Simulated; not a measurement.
Results of a calculation; reference values are marked as such.
Lr4+, 99 electrons, occupied as [Rn] 5f13. Code: a radial shooting solver on a logarithmic mesh with Libxc functionals. Model: scalar-relativistic Kohn-Sham, exchange-only B88, spin-polarised, spherical densities, point nucleus; open shells are filled with parallel spins first (spin-orbit coupling, left out, can overturn this in heavy ions).

Normalised radial functions P(r) = r R(r), r in bohr:

| r | 5d down | 6p up | 7s up |
|---|---|---|---|
| 0.001438 | 0.0001 | 0.0065 | 0.0522 |
| 0.001674 | 0.0002 | 0.0082 | 0.0557 |
| 0.001965 | 0.0003 | 0.0105 | 0.0592 |
| 0.002287 | 0.0004 | 0.0132 | 0.0622 |
| 0.002663 | 0.0007 | 0.0166 | 0.0648 |
| 0.0031 | 0.0010 | 0.0208 | 0.0667 |
| 0.003638 | 0.0015 | 0.0264 | 0.0676 |
| 0.004235 | 0.0022 | 0.0329 | 0.0673 |
| 0.00493 | 0.0032 | 0.0409 | 0.0652 |
| 0.005786 | 0.0049 | 0.0511 | 0.0609 |
| 0.006736 | 0.0071 | 0.0627 | 0.0544 |
| 0.007841 | 0.0105 | 0.0763 | 0.0451 |
| 0.009129 | 0.0153 | 0.0919 | 0.0327 |
| 0.01071 | 0.0226 | 0.1104 | 0.0163 |
| 0.01247 | 0.0326 | 0.1294 | -0.0023 |
| 0.01452 | 0.0466 | 0.1488 | -0.0231 |
| 0.01704 | 0.0672 | 0.1681 | -0.0462 |
| 0.01983 | 0.0940 | 0.1831 | -0.0674 |
| 0.02309 | 0.1294 | 0.1917 | -0.0851 |
| 0.02688 | 0.1752 | 0.1903 | -0.0962 |
| 0.03155 | 0.2356 | 0.1736 | -0.0970 |
| 0.03672 | 0.3043 | 0.1397 | -0.0842 |
| 0.04275 | 0.3811 | 0.0859 | -0.0565 |
| 0.05017 | 0.4639 | 0.0092 | -0.0124 |
| 0.05841 | 0.5331 | -0.0766 | 0.0386 |
| 0.06799 | 0.5769 | -0.1628 | 0.0891 |
| 0.07916 | 0.5752 | -0.2315 | 0.1263 |
| 0.09289 | 0.5020 | -0.2618 | 0.1358 |
| 0.1081 | 0.3492 | -0.2312 | 0.1064 |
| 0.1259 | 0.1151 | -0.1349 | 0.0392 |
| 0.1477 | -0.1935 | 0.0241 | -0.0566 |
| 0.172 | -0.4932 | 0.1928 | -0.1420 |
| 0.2002 | -0.7254 | 0.3235 | -0.1863 |
| 0.2331 | -0.8126 | 0.3601 | -0.1624 |
| 0.2735 | -0.6864 | 0.2601 | -0.0594 |
| 0.3184 | -0.3522 | 0.0454 | 0.0822 |
| 0.3707 | 0.1345 | -0.2222 | 0.2099 |
| 0.435 | 0.6914 | -0.4531 | 0.2628 |
| 0.5065 | 1.1287 | -0.5255 | 0.1986 |
| 0.5896 | 1.3734 | -0.4049 | 0.0340 |
| 0.6864 | 1.3892 | -0.1127 | -0.1731 |
| 0.8055 | 1.2005 | 0.2888 | -0.3485 |
| 0.9377 | 0.9146 | 0.6480 | -0.4038 |
| 1.092 | 0.6157 | 0.8967 | -0.3205 |
| 1.281 | 0.3548 | 0.9933 | -0.1011 |
| 1.491 | 0.1837 | 0.9350 | 0.1772 |
| 1.736 | 0.0825 | 0.7735 | 0.4522 |
| 2.021 | 0.0316 | 0.5659 | 0.6570 |
| 2.372 | 0.0094 | 0.3553 | 0.7489 |
| 2.761 | 0.0024 | 0.1985 | 0.7104 |
| 3.215 | 0.0005 | 0.0952 | 0.5783 |
| 3.772 | 0.0001 | 0.0364 | 0.3946 |
| 4.392 | 0.0000 | 0.0119 | 0.2320 |
| 5.112 | 0.0000 | 0.0031 | 0.1140 |
| 5.952 | 0.0000 | 0.0006 | 0.0457 |
| 6.984 | 0.0000 | 0.0001 | 0.0136 |
| 8.131 | 0.0000 | 0.0000 | 0.0033 |

5d down: eigenvalue -200.64 eV, 2 radial nodes at r = 0.134, 0.356 bohr, <r> = 0.700 bohr, 90 % of the charge inside 1.01 bohr. 6p up: eigenvalue -69.399 eV, 4 radial nodes at r = 0.0510, 0.145, 0.327, 0.719 bohr, <r> = 1.45 bohr, 90 % of the charge inside 2.07 bohr. 7s up (empty): eigenvalue -34.952 eV, 6 radial nodes at r = 0.0123, 0.0521, 0.135, 0.292, 0.605, 1.36 bohr, <r> = 2.63 bohr, 90 % of the charge inside 3.70 bohr.

The run behind this took 0.45 s of wall time on one thread (processor not recorded).
